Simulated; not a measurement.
The gradient vanishes at this geometry of disilylmethane.

```xyz
11

Si     2.0181    -0.0002     0.0000
C     -0.0001     0.0000     0.0000
Si    -2.0181     0.0002     0.0000
H      3.5456    -0.0002     0.0000
H      1.9833    -1.5096     0.0000
H      1.9836     1.5093     0.0000
H      0.0002     1.0581     0.0000
H      0.0000    -1.0581     0.0000
H     -3.5456     0.0004     0.0000
H     -1.9835    -1.5093     0.0000
H     -1.9834     1.5097     0.0000
```
Charge 0, spin multiplicity 1.

Question: A frequency calculation with B3LYP (VWN5)/def2-TZVP, restricted as run follows. What does it show?

Answer: Saddle of order 4, 1588i, 1151i, 949i, 879i cm⁻¹. Harmonic wavenumbers (cm⁻¹): 1588i, 1151i, 949i, 879i, 74, 117, 119, 273, 603, 661, 737, 786 (the lowest ones). The lowest imaginary mode moves mainly H6, H5, H11, H10, H4. Stepping along it and relaxing lowers the energy by 199.1 kcal/mol: the bonds are kept (that point against this one: C–Si 1.88 against 2.02 Å; H–Si 1.48 against 1.51/1.53 Å; sorted bond angles differing by up to 73°), and the point group is then C2v (minimum).  The drop is so large because the carbon and both silicon atoms, all planar at the saddle, become tetrahedral.
